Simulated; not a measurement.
Exchange energies: the exact (Fock) value of the Kohn-Sham orbitals and density-functional approximations, in hartree. Species: As3+ [Ar] 3d10 4s2; Si4+ [Ne]; Be3+ 1s1; Rf2+ [Rn] 5f14 7s2; Al3+ [Ne]. All-electron calculation, non-relativistic Kohn-Sham, LDA (Slater exchange, Perdew-Wang correlation), spin-polarised, spherical densities, point nucleus. Program: a radial shooting solver on a logarithmic mesh with Libxc functionals. Every spin shell is full or empty, so the densities are truly spherical. Functionals are evaluated on that one density, not self-consistently.

| functional | As3+ | Si4+ | Be3+ | Rf2+ | Al3+ |
|---|---|---|---|---|---|
| exact | -80.4115 | -19.1312 | -1.23360 | -527.341 | -17.3661 |
| LDA | -75.896 | -17.493 | -1.0586 | -509.72 | -15.872 |
| PBE | -80.207 | -18.998 | -1.2088 | -525.77 | -17.257 |
| PW91 | -80.555 | -19.077 | -1.2125 | -527.69 | -17.329 |
| OPTX | -81.184 | -19.128 | -1.2268 | -539.10 | -17.367 |
| AM05 | -76.297 | -17.727 | -1.0982 | -510.53 | -16.087 |
| SOGGA | -78.422 | -18.400 | -1.1535 | -518.96 | -16.706 |
| EV93 | -80.633 | -19.404 | -1.2805 | -524.49 | -17.637 |
| APBE | -80.908 | -19.223 | -1.2278 | -528.52 | -17.464 |
| TPSS | -80.477 | -19.175 | -1.2341 | -524.90 | -17.418 |
| revTPSS | -79.894 | -19.055 | -1.2340 | -522.82 | -17.312 |
| r2SCAN | -80.471 | -19.152 | -1.2341 | -526.16 | -17.391 |
| MS2 | -80.188 | -19.154 | -1.2343 | -523.88 | -17.399 |
| Tao-Mo | -80.011 | -19.108 | -1.2343 | -523.13 | -17.361 |
| TASK | -78.450 | -18.663 | -1.2341 | -518.75 | -16.937 |

Run times: 5 timed runs behind this took 0.14 to 0.74 s of wall time each (median 0.25 s), on one thread (processor not recorded).
